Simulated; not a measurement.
Species: Db. Configuration: [Rn] 5f14 6d3 7p2 (not the ground configuration).

Calculated with a radial shooting solver on a logarithmic mesh with Libxc functionals: Dirac Kohn-Sham, BLYP, spin-unpolarised, spherical densities, finite nucleus; open shells are shared between the two j in proportion to 2j + 1; Fermi nuclear charge, rms radius 5.96 fm (estimated from 0.836 A^(1/3) + 0.57 fm).

Energy parts (Ry):
| part | energy |
|---|---|
| total | -79440.7304 |
| kinetic | 106251.8294 |
| electron-nucleus | -213383.1014 |
| Hartree | 28927.7767 |
| exchange-correlation | -1237.2351 |

Orbitals (lengths in bohr, moments of r in powers of bohr; <r^-3> diverges for s and p1/2; r(90%) holds 90 % of the orbital's charge):
| orbital | occ. | eigenvalue (Ry) | r(90%) | <r> | <r^-3> |
|---|---|---|---|---|---|
| 1s1/2 | 2 | -11839.90 | 0.0208 | 0.01106 | - |
| 2s1/2 | 2 | -2332.963 | 0.0729 | 0.04547 | - |
| 2p1/2 | 2 | -2265.403 | 0.0621 | 0.03592 | - |
| 2p3/2 | 4 | -1708.789 | 0.0783 | 0.04809 | 57780 |
| 3s1/2 | 2 | -613.0542 | 0.177 | 0.1195 | - |
| 3p1/2 | 2 | -580.8486 | 0.169 | 0.1111 | - |
| 3p3/2 | 4 | -448.2771 | 0.199 | 0.1328 | 15220 |
| 3d3/2 | 4 | -397.7414 | 0.177 | 0.1136 | 2744 |
| 3d5/2 | 6 | -373.3405 | 0.185 | 0.1197 | 1929 |
| 4s1/2 | 2 | -168.1795 | 0.368 | 0.2570 | - |
| 4p1/2 | 2 | -152.8305 | 0.367 | 0.2531 | - |
| 4p3/2 | 4 | -116.0654 | 0.424 | 0.2937 | 4315 |
| 4d3/2 | 4 | -91.98950 | 0.423 | 0.2862 | 751.3 |
| 4d5/2 | 6 | -85.67507 | 0.438 | 0.2974 | 510.9 |
| 4f5/2 | 6 | -53.96345 | 0.425 | 0.2781 | 135.6 |
| 4f7/2 | 8 | -52.16020 | 0.433 | 0.2835 | 124.3 |
| 5s1/2 | 2 | -40.44657 | 0.727 | 0.5161 | - |
| 5p1/2 | 2 | -33.87488 | 0.750 | 0.5283 | - |
| 5p3/2 | 4 | -23.92626 | 0.868 | 0.6118 | 1159 |
| 5d3/2 | 4 | -14.33142 | 0.955 | 0.6597 | 176.7 |
| 5d5/2 | 6 | -12.88207 | 0.996 | 0.6871 | 117.4 |
| 5f5/2 | 6 | -2.05727 | 1.38 | 0.8886 | 19.31 |
| 5f7/2 | 8 | -1.81221 | 1.43 | 0.9154 | 17.18 |
| 6s1/2 | 2 | -6.34001 | 1.58 | 1.114 | - |
| 6p1/2 | 2 | -4.25288 | 1.75 | 1.221 | - |
| 6p3/2 | 4 | -2.58771 | 2.15 | 1.488 | 177.6 |
| 6d3/2 | 1.2 | -0.46563 | 3.53 | 2.263 | 12.14 |
| 6d5/2 | 1.8 | -0.37213 | 3.86 | 2.457 | 7.231 |
| 7p1/2 | 0.666667 | -0.27646 | 5.78 | 3.852 | - |
| 7p3/2 | 1.33333 | -0.15891 | 7.42 | 4.929 | 11.90 |

The highest occupied level is 7p3/2 at -2.162 eV. The electron density at the nucleus is 1.878e+07 e/bohr^3.

Run on one thread of a shared host, so times are rough (Arm Neoverse V2): 0.21 s of CPU time, 0.21 s wall, 15 iterations on 2440 mesh points.
